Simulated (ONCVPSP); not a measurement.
# LDA (Perdew-Zunger) ONCV dataset for Ac (Z = 89), scalar-relativistic all-electron reference.

The input file (ONCVPSP 4.0.1):

```
# ATOM AND REFERENCE CONFIGURATION
# atsym  z   nc   nv     iexc    psfile
  Ac 89.00   13    2        3      upf
#
#   n    l    f
    1    0    2.00
    2    0    2.00
    2    1    6.00
    3    0    2.00
    3    1    6.00
    3    2   10.00
    4    0    2.00
    4    1    6.00
    4    2   10.00
    4    3   14.00
    5    0    2.00
    5    1    6.00
    5    2   10.00
    6    0    2.00
    6    1    6.00
#
# PSEUDOPOTENTIAL AND OPTIMIZATION
# lmax
    3
#
#   l,   rc,      ep,       ncon, nbas, qcut
    0    2.75    0.00    4    8    4.40
    1    3.10    0.00    4    8    5.50
    2    2.35    0.37    4    8    3.70
    3    3.05    0.07    4    7    4.20
#
# LOCAL POTENTIAL
# lloc, lpopt,  rc(5),   dvloc0
    4    5    2.05    6.00
#
# VANDERBILT-KLEINMAN-BYLANDER PROJECTORs
# l, nproj, debl
    0    2    3.50
    1    2    1.90
    2    2    1.00
    3    2    2.70
#
# MODEL CORE CHARGE
# icmod, fcfact, rcfact
    1    0.15    0.00
#
# LOG DERIVATIVE ANALYSIS
# epsh1, epsh2, depsh
   -4.00    5.00    0.02
#
# OUTPUT GRID
# rlmax, drl
    6.00    0.01
#
# TEST CONFIGURATIONS
# ncnf
    4
# nvcnf
#   n    l    f
    4
    6    0    2.00
    6    1    6.00
    6    2    1.00
    7    0    2.00
#
    4
    6    0    2.00
    6    1    6.00
    6    2    1.00
    7    0    1.00
#
    3
    6    0    2.00
    6    1    6.00
    6    2    1.00
#
    4
    6    0    2.00
    6    1    6.00
    6    2    1.00
    7    1    2.00
#
```

Command:

```bash
oncvpsp.x < Ac.dat > Ac.out
```

Resulting log (shortened: citation, most of the input echo, consistency checks and plot data are left out):

```
ONCVPSP  (Optimized Norm-Conservinng Vanderbilt PSeudopotential)
scalar-relativistic version 4.0.1

#   n    l    f        energy (Ha)
    1    0    2.00    -3.9346124E+03
    2    0    2.00    -7.2707075E+02
    2    1    6.00    -6.1063846E+02
    3    0    2.00    -1.8190735E+02
    3    1    6.00    -1.4932088E+02
    3    2   10.00    -1.1963255E+02
    4    0    2.00    -4.5778967E+01
    4    1    6.00    -3.5123703E+01
    4    2   10.00    -2.3930129E+01
    4    3   14.00    -1.1878616E+01
    5    0    2.00    -1.0472400E+01
    5    1    6.00    -7.2459604E+00
    5    2   10.00    -3.7555063E+00
    6    0    2.00    -2.2969605E+00
    6    1    6.00    -1.5236119E+00

Reference configufation results
  iterations    21
  all-electron total energy (Ha)   -2.56895287D+04

Begin loop to  construct optimized pseudo wave functions
and semi-local pseudopoentials for all angular momenta

WARNING wellstate: moderately localized bound state found for n= 7 l=  0
WARNING scattering state with energy  0.05000000
WARNING will be used for the first projector

   Wellstate for l =  0  n =  9
     eigenvalue =   0.0500
     asymptotic potential =   0.5500
     half-point radius =  8.5703

Calculating optimized projector #   1

 for l=   0

    Fraction of norm inside rc  0.978234
    Optimizing pswf for qcut=   4.39 a_B^-1,  ecut=   9.65 Ha
    Residual kinetic energy error=  3.08D-06 Ha

    Energy error per electron        Cutoff
         Ha          eV             Ha
         0.01000     0.27211        4.11
         0.00100     0.02721        6.41
         0.00010     0.00272        7.90
         0.00001     0.00027        9.25

Calculating optimized projector #   2

 for l=   0

    Fraction of norm inside rc  0.084959
    Optimizing pswf for qcut=   4.39 a_B^-1,  ecut=   9.65 Ha
    Residual kinetic energy error=  2.06D-05 Ha

    Energy error per electron        Cutoff
         Ha          eV             Ha
         0.01000     0.27211        3.83
         0.00100     0.02721        6.83
         0.00010     0.00272        8.65
         0.00001     0.00027       12.98

WARNING wellstate: moderately localized bound state found for n= 7 l=  1
WARNING scattering state with energy  0.05000000
WARNING will be used for the first projector

   Wellstate for l =  1  n =  8
     eigenvalue =   0.0500
     asymptotic potential =   0.5500
     half-point radius =  5.5506

Calculating optimized projector #   1

 for l=   1

    Fraction of norm inside rc  0.956693
    Optimizing pswf for qcut=   5.50 a_B^-1,  ecut=  15.11 Ha
    Residual kinetic energy error=  7.18D-09 Ha

    Energy error per electron        Cutoff
         Ha          eV             Ha
         0.01000     0.27211        2.95
         0.00100     0.02721        5.91
         0.00010     0.00272        8.71
         0.00001     0.00027       10.54

Calculating optimized projector #   2

 for l=   1

    Fraction of norm inside rc  0.164242
    Optimizing pswf for qcut=   5.50 a_B^-1,  ecut=  15.11 Ha
    Residual kinetic energy error=  3.24D-08 Ha

    Energy error per electron        Cutoff
         Ha          eV             Ha
         0.01000     0.27211        3.22
         0.00100     0.02721        7.57
         0.00010     0.00272       10.17
         0.00001     0.00027       11.89

WARNING wellstate: moderately localized bound state found for n= 6 l=  2
WARNING scattering state with energy  0.05000000
WARNING will be used for the first projector

   Wellstate for l =  2  n =  7
     eigenvalue =   0.0500
     asymptotic potential =   0.5500
     half-point radius =  3.8411

   Wellstate for l =  2  n =  8
     eigenvalue =   1.0500
     asymptotic potential =   1.5500
     half-point radius =  4.2968

Calculating optimized projector #   1

 for l=   2

    Fraction of norm inside rc  0.158524
    Optimizing pswf for qcut=   3.70 a_B^-1,  ecut=   6.86 Ha
    Residual kinetic energy error=  5.40D-04 Ha

    Energy error per electron        Cutoff
         Ha          eV             Ha
         0.01000     0.27211        3.49
         0.00100     0.02721        4.52
         0.00010     0.00272       24.33
         0.00001     0.00027       41.91

Calculating optimized projector #   2

 for l=   2

    Fraction of norm inside rc  0.091651
    Optimizing pswf for qcut=   3.70 a_B^-1,  ecut=   6.86 Ha
    Residual kinetic energy error=  1.13D-03 Ha

    Energy error per electron        Cutoff
         Ha          eV             Ha
         0.01000     0.27211        4.24
         0.00100     0.02721        6.83
         0.00010     0.00272       21.83
         0.00001     0.00027       53.16

WARNING wellstate: localized bound state found for n= 5 l= 3
WARNING this state with energy -0.77874439
WARNING will be used for the first projector

   Wellstate for l =  3  n =  9
     eigenvalue =   1.9213
     asymptotic potential =   2.4213
     half-point radius =  5.7692

Calculating optimized projector #   1

 for l=   3

    Fraction of norm inside rc  0.940303
    Optimizing pswf for qcut=   4.20 a_B^-1,  ecut=   8.82 Ha
    Residual kinetic energy error=  6.95D-03 Ha

    Energy error per electron        Cutoff
         Ha          eV             Ha
         0.01000     0.27211        8.89
         0.00100     0.02721       18.99
         0.00010     0.00272       23.53
         0.00001     0.00027       35.96

Calculating optimized projector #   2

 for l=   3

    Fraction of norm inside rc  0.118005
    Optimizing pswf for qcut=   4.20 a_B^-1,  ecut=   8.82 Ha
    Residual kinetic energy error=  1.30D-01 Ha

    Energy error per electron        Cutoff
         Ha          eV             Ha
         0.01000     0.27211       23.57
         0.00100     0.02721       29.07
         0.00010     0.00272       36.69
         0.00001     0.00027       49.89

Construct Vanderbilt / Kleinmman-Bylander projectors

B matrix Hermiticity error, ll=   0
   1   2    1.6340E-04

  Orthonormal projector coefficients -1.6232E+00  1.2024E+00

B matrix Hermiticity error, ll=   1
   1   2   -1.1577E-04

  Orthonormal projector coefficients -1.2735E+00  5.1130E-01

B matrix Hermiticity error, ll=   2
   1   2    5.1810E-05

  Orthonormal projector coefficients -1.7716E+00  8.3608E-01

B matrix Hermiticity error, ll=   3
   1   2   -1.7459E-04

  Orthonormal projector coefficients -4.6244E+00 -2.0884E+00

Model core correction analysis
  based on d2Exc/dn_idn_j

d2excae - all-electron derivatives

   -2.137575D-02   -1.831913D-02
   -1.831931D-02   -2.013479D-02

d2excps - pseudofunction derivatives with no core correction

   -3.838958D-02   -2.623295D-02
   -2.623428D-02   -2.518043D-02

rms 2nd derivative error    1.049052E-02

Polynomial model core charge

d2excps - pseudofunction derivatives with core correction

   -2.182811D-02   -1.840310D-02
   -1.840295D-02   -2.030120D-02

rms 2nd derivative error    2.481819E-04

Pseudoatom total energy  -29.042619

Diagnostic tests using Vanderbilt-Kleinman-Bylander pseudopotentials
  1 or more projectors used as specified by nproj input data

   l    rcore       rmatch      e in        delta e   norm test  slope test

   0   2.7653860   2.8493491  -2.2969605   0.0000008   1.0001451   1.0001368
   0   2.7653860   2.8493491   0.0500000   0.0000056   1.0000908   1.0000908

   1   3.1168462   3.2114804  -1.5236119   0.0000002   1.0000874   1.0000870
   1   3.1168462   3.2114804   0.0500000   0.0000058   1.0000831   1.0000831

   2   2.3529369   2.4243771   0.0500000   0.0000032   1.0001639   1.0001639
   2   2.3529369   2.4243771   1.0500000   0.0000027   1.0002573   1.0002573

   3   3.0614095   3.1543605  -0.7787444  -0.0000010   1.0000496   1.0000539
   3   3.0614095   3.1543605   1.9212556   0.0000192   1.0000765   1.0000765

 Testing for bound ghosts
   n   l    E NL Schr. Eq   E Basis Diag.   E Cutoff

   1   0       -2.296960       -2.296954     34.73

   2   1       -1.523612       -1.523603     31.42

   3   2       -0.775837       -0.775001     63.11

   4   3       -0.778745       -0.778676     31.75

 Testing for highly-localized positive-energy ghosts
       l    <radius>/rc     E Basis Diag.   E Cutoff

Test configuration 0

   n   l     f        eae           eps        diff
   1   0  2.0000-3934.61236142
   2   0  2.0000 -727.07074961
   2   1  6.0000 -610.63845982
   3   0  2.0000 -181.90734616
   3   1  6.0000 -149.32088149
   3   2 10.0000 -119.63255366
   4   0  2.0000  -45.77896738
   4   1  6.0000  -35.12370347
   4   2 10.0000  -23.93012909
   4   3 14.0000  -11.87861588
   5   0  2.0000  -10.47240039
   5   1  6.0000   -7.24596041
   5   2 10.0000   -3.75550630
   6   0  2.0000   -2.29696053   -2.29695976    7.72D-07
   6   1  6.0000   -1.52361194   -1.52361178    1.60D-07

    Total energies and differences
      AE_ref= -2.56895287D+04  AE_tst= -2.56895287D+04  dif=  0.00D+00
      PS_ref= -2.90426188D+01  PS_tst= -2.90426188D+01  dif= -7.11D-15
      PSP excitation error=  7.11D-15

Test configuration 1

psatom: WARNING lschvkbb convergence error n,l,iter=   3   2  52
ea(ii),et,emin,emax -1.071170E-01 -9.640528E-02 -9.640528E-02 -9.640528E-02
run_config: WARNING for fully non-local PS atom, stg. 2
 WARNING no output for configuration 2

Test configuration 2

   n   l     f        eae           eps        diff
   1   0  2.0000-3934.01340536
   2   0  2.0000 -726.47065452
   2   1  6.0000 -610.03844214
   3   0  2.0000 -181.30808469
   3   1  6.0000 -148.72165845
   3   2 10.0000 -119.03310149
   4   0  2.0000  -45.18073622
   4   1  6.0000  -34.52561604
   4   2 10.0000  -23.33210607
   4   3 14.0000  -11.28066028
   5   0  2.0000   -9.87689402
   5   1  6.0000   -6.65136470
   5   2 10.0000   -3.16258744
   6   0  2.0000   -1.71513772   -1.71565831   -5.21D-04
   6   1  6.0000   -0.95738557   -0.95754795   -1.62D-04
   6   2  1.0000   -0.28091152   -0.28180346   -8.92D-04
   7   0  1.0000   -0.32810337   -0.32833159   -2.28D-04

    Total energies and differences
      AE_ref= -2.56895287D+04  AE_tst= -2.56905867D+04  dif= -1.06D+00
      PS_ref= -2.90426188D+01  PS_tst= -3.01022145D+01  dif= -1.06D+00
      PSP excitation error=  1.57D-03

Test configuration 3

   n   l     f        eae           eps        diff
   1   0  2.0000-3934.26608567
   2   0  2.0000 -726.72260795
   2   1  6.0000 -610.29038618
   3   0  2.0000 -181.56001316
   3   1  6.0000 -148.97358037
   3   2 10.0000 -119.28499200
   4   0  2.0000  -45.43253377
   4   1  6.0000  -34.77737952
   4   2 10.0000  -23.58383254
   4   3 14.0000  -11.53237792
   5   0  2.0000  -10.12796390
   5   1  6.0000   -6.90218128
   5   2 10.0000   -3.41285140
   6   0  2.0000   -1.96264078   -1.96498025   -2.34D-03
   6   1  6.0000   -1.20124443   -1.20194898   -7.05D-04
   6   2  1.0000   -0.49836889   -0.49935478   -9.86D-04

    Total energies and differences
      AE_ref= -2.56895287D+04  AE_tst= -2.56901631D+04  dif= -6.34D-01
      PS_ref= -2.90426188D+01  PS_tst= -2.96780935D+01  dif= -6.35D-01
      PSP excitation error=  1.05D-03

Test configuration 4

   n   l     f        eae           eps        diff
   1   0  2.0000-3933.89074986
   2   0  2.0000 -726.34821405
   2   1  6.0000 -609.91593486
   3   0  2.0000 -181.18585439
   3   1  6.0000 -148.59941918
   3   2 10.0000 -118.91086529
   4   0  2.0000  -45.05858116
   4   1  6.0000  -34.40345792
   4   2 10.0000  -23.20994878
   4   3 14.0000  -11.15850978
   5   0  2.0000   -9.75470351
   5   1  6.0000   -6.52913079
   5   2 10.0000   -3.04028349
   6   0  2.0000   -1.59262467   -1.59363219   -1.01D-03
   6   1  6.0000   -0.83358151   -0.83369497   -1.13D-04
   6   2  1.0000   -0.15440398   -0.15523717   -8.33D-04
   7   1  2.0000   -0.08508762   -0.08506636    2.13D-05

    Total energies and differences
      AE_ref= -2.56895287D+04  AE_tst= -2.56906020D+04  dif= -1.07D+00
      PS_ref= -2.90426188D+01  PS_tst= -3.01171715D+01  dif= -1.07D+00
      PSP excitation error=  1.26D-03
```

The run took about 6 s on one core of a shared server CPU.
